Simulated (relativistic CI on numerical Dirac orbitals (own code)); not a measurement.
## At57+: computed level list

Method of calculation: Dirac-Coulomb-Breit CI, separate exchange-only KLI orbitals for each configuration, a model potential for QED, unscaled Slater integrals (own radial code, finite nucleus).

Configuration list (outside the closed core [Ne]): 3s2.3p6.3d10, 3s2.3p6.3d9.4s, 3s2.3p6.3d9.4p, 3s2.3p6.3d9.4d, 3s2.3p5.3d10.4s, 3s2.3p6.3d9.4f, 3s2.3p5.3d10.4p, 3s2.3p6.3d8.4s2, 3s2.3p5.3d10.4d, 3s2.3p6.3d8.4s.4p, 3s.3p6.3d10.4s, 3s2.3p6.3d9.5s, 3s2.3p5.3d10.4f, 3s2.3p6.3d8.4p2, 3s2.3p6.3d8.4s.4d, 3s2.3p6.3d9.5p, 3s2.3p5.3d9.4s2, 3s.3p6.3d10.4p, 3s2.3p6.3d8.4p.4d, 3s2.3p6.3d9.5d, 3s2.3p6.3d9.5f, 3s2.3p5.3d9.4s.4p, 3s2.3p6.3d9.5g, 3s2.3p6.3d8.4d2, 3s.3p6.3d10.4d, 3s2.3p5.3d9.4p2, 3s2.3p5.3d9.4s.4d, 3s.3p6.3d10.4f, 3s.3p6.3d9.4s2, 3s2.3p5.3d10.5s, 3s2.3p4.3d10.4s2, 3s2.3p6.3d9.6s, 3s2.3p5.3d9.4p.4d, 3s2.3p6.3d9.6p, 3s2.3p5.3d10.5p, 3s2.3p6.3d9.6d. Levels of other configurations are missing.

```
No.    Configuration  Term  J  E (10³ cm⁻¹)    %  Landé g         jj configuration (%)
 41   3s2.3p6.3d9.4f   3P°  1       24113.0   71    1.199           3d5/2^5 4f5/2 (94)
 42   3s2.3p6.3d9.4f   3H°  5       24149.5   52    1.014          3d5/2^5 4f5/2 (100)
 43   3s2.3p6.3d9.4f   3D°  2       24164.1   56    1.101           3d5/2^5 4f5/2 (95)
 44   3s2.3p6.3d9.4f   3F°  3       24194.4   55    1.065           3d5/2^5 4f5/2 (96)
 45   3s2.3p6.3d9.4f   3G°  4       24203.6   51    1.024          3d5/2^5 4f5/2 (100)
 46   3s2.3p6.3d9.4f   3H°  6       24239.4  100    1.157          3d5/2^5 4f7/2 (100)
 47   3s2.3p6.3d9.4f   1D°  2       24254.1   56    1.068           3d5/2^5 4f7/2 (95)
 48   3s2.3p6.3d9.4f   3F°  4       24298.9   63    1.145          3d5/2^5 4f7/2 (100)
 49   3s2.3p6.3d9.4f   3G°  5       24314.3   83    1.157          3d5/2^5 4f7/2 (100)
 50   3s2.3p6.3d9.4f   1F°  3       24320.5   49    1.106           3d5/2^5 4f7/2 (96)
 51   3s2.3p6.3d9.4f   3D°  1       24486.0   47    0.865           3d5/2^5 4f7/2 (87)
 52   3s2.3p6.3d9.4f   3H°  4       25193.8   85    0.823   3d3/2^3 3d5/2^6 4f5/2 (99)
 53   3s2.3p6.3d9.4f   3F°  2       25216.6   44    0.919   3d3/2^3 3d5/2^6 4f5/2 (94)
 54   3s2.3p6.3d9.4f   3G°  3       25269.0   71    0.821   3d3/2^3 3d5/2^6 4f5/2 (99)
 55   3s2.3p6.3d9.4f   3D°  2       25285.4   42    1.219   3d3/2^3 3d5/2^6 4f7/2 (94)
 56   3s2.3p6.3d9.4f   3H°  5       25313.3   46    1.033  3d3/2^3 3d5/2^6 4f7/2 (100)
 57   3s2.3p6.3d9.4f   3F°  3       25346.0   41    1.140   3d3/2^3 3d5/2^6 4f7/2 (99)
 58   3s2.3p6.3d9.4f   3G°  4       25359.4   46    1.069   3d3/2^3 3d5/2^6 4f7/2 (99)
 59   3s2.3p6.3d9.4f   1P°  1       25452.4   66    0.930   3d3/2^3 3d5/2^6 4f5/2 (93)
 60  3s2.3p5.3d10.4p    3D  3       25578.4  100    1.322          3p3/2^3 4p3/2 (100)
 61  3s2.3p5.3d10.4p    1P  1       25580.0   56    1.310          3p3/2^3 4p3/2 (100)
 62  3s2.3p5.3d10.4p    3P  2       25630.1   67    1.323          3p3/2^3 4p3/2 (100)
 63  3s2.3p5.3d10.4p    1S  0       25821.6   61                    3p3/2^3 4p3/2 (98)
 64  3s2.3p5.3d10.4d   3P°  0       27018.6   99                    3p3/2^3 4d3/2 (99)
 65  3s2.3p5.3d10.4d   3P°  1       27063.7   61    1.119           3p3/2^3 4d3/2 (99)
 66  3s2.3p5.3d10.4d   3F°  3       27072.4   53    1.052          3p3/2^3 4d3/2 (100)
 67  3s2.3p5.3d10.4d   3D°  2       27105.0   54    1.065          3p3/2^3 4d3/2 (100)
 68  3s2.3p5.3d10.4d   3F°  4       27426.2  100    1.240          3p3/2^3 4d5/2 (100)
 69  3s2.3p5.3d10.4d   1P°  1       27447.1   63    1.041           3p3/2^3 4d5/2 (98)
 70  3s2.3p5.3d10.4d   1D°  2       27447.7   48    1.195          3p3/2^3 4d5/2 (100)
 71  3s2.3p5.3d10.4d   3D°  3       27479.0   71    1.231          3p3/2^3 4d5/2 (100)
 72  3s2.3p5.3d10.4s   3P°  0       27830.3   99                 3p1/2 3p3/2^4 4s (99)
 73  3s2.3p5.3d10.4s   3P°  1       27847.5   66    1.315        3p1/2 3p3/2^4 4s (99)
 74  3s2.3p5.3d10.4p    3D  1       28817.9   66    0.635     3p1/2 3p3/2^4 4p1/2 (90)
 75  3s2.3p5.3d10.4f    3D  1       28927.3   90    0.515           3p3/2^3 4f5/2 (90)
 76  3s2.3p5.3d10.4f    3D  2       28973.3   67    0.994           3p3/2^3 4f5/2 (86)
 77  3s2.3p5.3d10.4f    3G  4       28976.2   55    1.027          3p3/2^3 4f5/2 (100)
 78  3s2.3p5.3d10.4p    3P  0       28983.3   63              3p1/2 3p3/2^4 4p1/2 (99)
 79  3s2.3p5.3d10.4f    3F  3       29017.6   55    1.007           3p3/2^3 4f5/2 (98)
 80  3s2.3p5.3d10.4f    3G  5       29056.3  100    1.191          3p3/2^3 4f7/2 (100)
 81  3s2.3p5.3d10.4f    1F  3       29096.9   49    1.118           3p3/2^3 4f7/2 (98)
 82  3s2.3p5.3d10.4f    3F  4       29137.6   70    1.170          3p3/2^3 4f7/2 (100)
 83  3s2.3p5.3d10.4f    1D  2       29171.3   66    0.944           3p3/2^3 4f7/2 (86)
 84   3s2.3p6.3d9.5s    3D  3       29990.9  100    1.320             3d5/2^5 5s (100)
 85   3s2.3p6.3d9.5s    1D  2       29998.0   59    1.051             3d5/2^5 5s (100)
 86   3s.3p6.3d10.4s    3S  1       30228.2   90    1.926                   3s 4s (90)
 87   3s.3p6.3d10.4s    1S  0       30383.4  100                           3s 4s (100)
 88   3s2.3p6.3d9.5p   3P°  2       30484.9   50    1.282          3d5/2^5 5p1/2 (100)
 89   3s2.3p6.3d9.5p   3F°  3       30488.7   45    1.095          3d5/2^5 5p1/2 (100)
 90  3s2.3p5.3d10.4p    3D  2       30583.4   49    1.155     3p1/2 3p3/2^4 4p3/2 (99)
 91  3s2.3p5.3d10.4p    3P  1       30613.5   45    1.548     3p1/2 3p3/2^4 4p3/2 (90)
 92   3s2.3p6.3d9.5s    3D  1       31040.7  100    0.480     3d3/2^3 3d5/2^6 5s (100)
 93   3s2.3p6.3d9.5s    3D  2       31045.3   59    1.086     3d3/2^3 3d5/2^6 5s (100)
 94   3s.3p6.3d10.4p   3P°  1       31272.0   64    1.305                3s 4p1/2 (94)
 95   3s.3p6.3d10.4p   3P°  0       31279.1  100                        3s 4p1/2 (100)
 96   3s2.3p6.3d9.5p   3F°  4       31308.7  100    1.239          3d5/2^5 5p3/2 (100)
 97   3s2.3p6.3d9.5p   1D°  2       31316.5   45    1.189          3d5/2^5 5p3/2 (100)
 98   3s2.3p6.3d9.5p   1P°  1       31320.5   56    1.092           3d5/2^5 5p3/2 (96)
 99   3s2.3p6.3d9.5p   3D°  3       31330.3   72    1.229          3d5/2^5 5p3/2 (100)
100   3s2.3p6.3d9.5p   3F°  2       31530.3   74    0.750   3d3/2^3 3d5/2^6 5p1/2 (99)
101   3s2.3p6.3d9.5p   3D°  1       31546.5   47    0.825  3d3/2^3 3d5/2^6 5p1/2 (100)
102   3s2.3p6.3d9.5d    3P  1       32008.2   49    1.539           3d5/2^5 5d3/2 (99)
103   3s2.3p6.3d9.5d    3G  4       32023.5   51    1.036          3d5/2^5 5d3/2 (100)
104   3s2.3p6.3d9.5d    3D  2       32031.4   50    1.174          3d5/2^5 5d3/2 (100)
105   3s2.3p6.3d9.5d    3F  3       32040.6   50    1.077          3d5/2^5 5d3/2 (100)
106  3s2.3p5.3d10.4d   3F°  2       32059.0   73    0.759     3p1/2 3p3/2^4 4d3/2 (99)
107  3s2.3p5.3d10.4d   3D°  1       32094.0   49    0.836     3p1/2 3p3/2^4 4d3/2 (98)
108   3s2.3p6.3d9.5d    1P  1       32191.0   57    1.144           3d5/2^5 5d5/2 (99)
109   3s2.3p6.3d9.5d    3G  5       32196.8  100    1.191          3d5/2^5 5d5/2 (100)
110   3s2.3p6.3d9.5d    3D  3       32214.9   60    1.185          3d5/2^5 5d5/2 (100)
```

Energies count from the lowest computed level; ° marks odd parity. Filled j subshells are mostly left out of the jj labels.

The mean weight of the leading LS term, summed over parents, in these 70 levels is 66 %, and that of the leading jj configuration (from the same eigenvectors) 98 %, so jj coupling describes them better and the LS labels are nominal.

At this charge energies of transitions that change n are usually good to better than 1 %, and those within a shell (Δn = 0) to a few per cent.

LS names give the leading component of a level, which can be under half, so a name can repeat, a term be missing and a line seem to break the LS rules.

Cost: the run behind this took 6.2 s (wall time) on one thread (processor not recorded).
